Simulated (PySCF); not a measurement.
# Shifts of the heteroatoms

Geometry:
| atom | x (Å) | y (Å) | z (Å) |
| --- | --- | --- | --- |
| N1 | -2.411 | 1.245 | 0.155 |
| Si2 | -2.819 | -0.442 | 0.034 |
| Si3 | -0.995 | -1.395 | -1.094 |
| C4 | 0.534 | -0.535 | -0.406 |
| C5 | 0.885 | 0.749 | -0.857 |
| C6 | 1.968 | 1.430 | -0.302 |
| C7 | 2.718 | 0.841 | 0.716 |
| C8 | 2.380 | -0.431 | 1.176 |
| C9 | 1.297 | -1.111 | 0.621 |
| H10 | -3.105 | 1.900 | 0.500 |
| H11 | -1.492 | 1.479 | 0.520 |
| H12 | -3.035 | -1.172 | 1.334 |
| H13 | -4.101 | -0.552 | -0.729 |
| H14 | -0.889 | -2.870 | -0.867 |
| H15 | -1.101 | -1.132 | -2.563 |
| H16 | 0.304 | 1.225 | -1.652 |
| H17 | 2.230 | 2.425 | -0.669 |
| H18 | 3.568 | 1.374 | 1.149 |
| H19 | 2.966 | -0.898 | 1.971 |
| H20 | 1.046 | -2.109 | 0.993 |

Averaged over atoms made equivalent by symmetry, fast rotation or ring inversion, single conformer, non-relativistic Hamiltonian, in vacuum. GIAO PBE0/pcSseg-1 shieldings; PBE0-D3(BJ)/def2-SVP structure; PySCF 2.14.0 with density-fitted response routines.

(1) Predict the ²⁹Si NMR data.

(2) Where does ¹⁵N resonate?

## Answers

(1) 
| atoms | environment | σ (ppm) | δ (ppm) |
| --- | --- | --- | --- |
| Si2 | silicon bonded to N, Si, 2 H | 406.3 | -58.8 |
| Si3 | silicon bonded to C, Si, 2 H | 417.3 | -67.9 |

Shieldings were converted by a linear fit to measured shifts: ²⁹Si (scatter 9.7 ppm rms, 23.4 ppm with the 5 outliers that the fit left out vs TMS, solution or neat liquid). Occasional misses reach two or three times the rms, and more in compound classes unlike the fitted ones.

On a 400 MHz spectrometer ²⁹Si resonates near 79.5 MHz, so 1 ppm is 79.5 Hz.

(2) 
| atoms | environment | σ (ppm) | δ (ppm) |
| --- | --- | --- | --- |
| N1 | nitrogen bonded to Si, 2 H | 266.3 | -394.3 |

Shieldings were converted by a linear fit to measured shifts: ¹⁵N (scatter 7.2 ppm rms vs CH3NO2, solution or neat liquid). Occasional misses reach two or three times the rms, and more in compound classes unlike the fitted ones.

On a 300 MHz spectrometer ¹⁵N resonates near 30.4 MHz, so 1 ppm is 30.4 Hz.

Timing: the PBE0/pcSseg-1 NMR shielding run behind this (20 atoms in its input) took 45 s of wall time on one thread of Arm Neoverse V1, with a peak memory of 1 GiB. The host was shared, so the time is rough.
